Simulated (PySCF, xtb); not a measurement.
CH8FN3Si, SMILES N[Si](N)(N)CF. Other conformers were not sampled.

Harmonic wavenumbers (cm⁻¹) from GFN2-xTB in xtb at its own minimum, in rising order: 45, 119, 167, 188, 197, 202, 232, 243, 253, 340, 544, 575, 585, 658, 738, 782, 797, 812, 864, 920, 957, 1021, 1209, 1286, 1455, 1516, 1520, 1527, 2972, 2978, 3470, 3473, 3487, 3504, 3507, 3520.

Task: What does PBE-D3(BJ)/def2-SVP (PySCF) give at its own minimum? (The exact figures need the calculation; the answer reports its results.)

Result: 63, 137, 183, 224, 248, 267, 280, 302, 361, 386, 391, 419, 463, 630, 700, 745, 765, 803, 838, 893, 918, 1012, 1189, 1254, 1395, 1479, 1485, 1494, 2938, 2998, 3480, 3481, 3489, 3575, 3585, 3589. Paired by order, the mean absolute difference is 46 cm⁻¹ and the zero-point energies are 66.7 and 66.4 kcal/mol.
